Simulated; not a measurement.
Reactions of CH6Cl2O2Si2, SMILES `O[SiH](O)C[SiH](Cl)Cl`.

Gas-phase electronic energies from the program, PBE0-D4/def2-TZVP geometries. CBS: MP2 limit from def2 TZ/QZ plus the TZ coupled-cluster correction, frozen cores. This one scheme is used for every species, atoms too. Functionals use def2-TZVPP. No spin–orbit coupling; open shells (•) take unrestricted orbitals. Spin–orbit coupling would lower the free atoms: a little for C, Cl, O, Si. For Br outer-core shells are correlated without core-valence functions, so the limit isn't a true one: a few kJ/mol of doubt a bond, and 10 to 20 or more in all where bonds break to atoms. Scalar relativity is left out up to krypton. Each species was taken in one conformer, which may not be the lowest.

```json
{"reaction": "`O[SiH](O)C[SiH](Cl)Cl` → C• + 2 Cl• + 6 H• + 2 O• + 2 Si•", "CCSD(T)/CBS(def2) (eV)": "50.57"}
{"reaction": "`O[SiH](O)C[SiH](Cl)Cl` + CH₃NH₂ → `CN[SiH](O)O` + `C[SiH](Cl)Cl`", "CCSD(T)/CBS(def2) (eV)": "-0.54"}
{"reaction": "`O[SiH](O)C[SiH](Cl)Cl` → `O[SiH](O)CCl` + `[SiH]Cl`", "CCSD(T)/CBS(def2) (eV)": "4.12"}
{"reaction": "`O[SiH](O)C[SiH](Cl)Cl` → `C[SiH](Cl)Cl` + `O[Si]O`", "CCSD(T)/CBS(def2) (eV)": "1.60"}
{"reaction": "`O[SiH](O)C[SiH](Cl)Cl` + `O[SiH3]` → `[SiH3]O[SiH](Cl)Cl` + `C[SiH](O)O`", "CCSD(T)/CBS(def2) (eV)": "?"}
{"reaction": "`O[SiH](O)C[SiH](Cl)Cl` → `[CH2][SiH](Cl)Cl`• + `O[SiH]O`•", "CCSD(T)/CBS(def2) (eV)": "4.43"}
{"reaction": "`O[SiH](O)C[SiH](Cl)Cl` + H₂ → `Cl[SiH2]Cl` + `C[SiH](O)O`", "CCSD(T)/CBS(def2) (eV)": "?"}
{"reaction": "`O[SiH](O)C[SiH](Cl)Cl` + `[SiH3]Cl` → `O[SiH](O)C[SiH2]Cl` + `Cl[SiH2]Cl`", "CCSD(T)/CBS(def2) (eV)": "0.07"}
{"reaction": "`O[SiH](O)C[SiH](Cl)Cl` + HBr → `O[SiH](O)Br` + `C[SiH](Cl)Cl`", "CCSD(T)/CBS(def2) (eV)": "?"}
{"reaction": "`O[SiH](O)C[SiH](Cl)Cl` → `Cl[Si]Cl` + `C[SiH](O)O`", "CCSD(T)/CBS(def2) (eV)": "1.81"}
```

Question: Fill in the missing values. (An estimate is asked.)

Answer: The calculation gave: `O[SiH](O)C[SiH](Cl)Cl` + `O[SiH3]` → `[SiH3]O[SiH](Cl)Cl` + `C[SiH](O)O`: -1.06 eV; `O[SiH](O)C[SiH](Cl)Cl` + H₂ → `Cl[SiH2]Cl` + `C[SiH](O)O`: +0.10 eV; `O[SiH](O)C[SiH](Cl)Cl` + HBr → `O[SiH](O)Br` + `C[SiH](Cl)Cl`: -0.89 eV.

Largest T1 diagnostic: 0.015, for `O[Si]O`.

Wall times of runs on species here (2 to 13 atoms): PBE0-D4/def2-TZVPP single point (19 runs), 0.05 to 13 s each on 2 to 4 threads, plus one NVIDIA H100 GPU for 2 of the runs; CCSD(T)/def2-TZVPP single point (19 runs), 0.1 s to 3.7 min each on 2 to 4 threads, plus one NVIDIA H100 GPU for 2 of the runs; PBE0-D4/def2-TZVP relaxation (19 runs), 0.15 to 97 s each on 2 to 4 threads, plus one NVIDIA H100 GPU for 2 of the runs; PBE0-D4/def2-TZVP vibrational analysis (15 runs), 0.15 s to 3.2 min each on 2 to 4 threads. They ran on AMD EPYC 7R13 or Arm Neoverse V1 (where recorded). Some hosts and some GPUs were shared, and the program was a development build.
